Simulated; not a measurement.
Fr+, 86 electrons, occupied as [Rn]. Method: Dirac Kohn-Sham, LDA (Slater exchange, Perdew-Wang correlation), spin-unpolarised, spherical densities, point nucleus; speed of light set to 1370.36 atomic units (10 times the physical value, a model run); computed with a radial shooting solver on a logarithmic mesh with Libxc functionals.

Normalised radial functions P(r) = r R(r) (large component), r in bohr:

```
   r/bohr * 5d5/2 (the largest magnitude, 1.15, reaches the edge; | marks zero)
 0.002589                             *
 0.004052                             *
 0.006342                             *
 0.009926                             *
  0.01566                             *
  0.02451                             |*
  0.03837                             |   *
  0.06053                             |      *
  0.09474                             |         *
   0.1483                             |   *
   0.2321                   *         |
   0.3662                 *           |
   0.5732                             |           *
   0.8971                             |                          *
    1.415                             |               *
    2.215                             |   *
    3.467                             *
    5.427                             *
```

5d5/2: eigenvalue -69.053 eV, 2 radial nodes at r = 0.171, 0.473 bohr, <r> = 1.02 bohr, 90 % of the charge inside 1.50 bohr.

The calculation behind this took 0.23 s of wall time on one thread (processor not recorded).
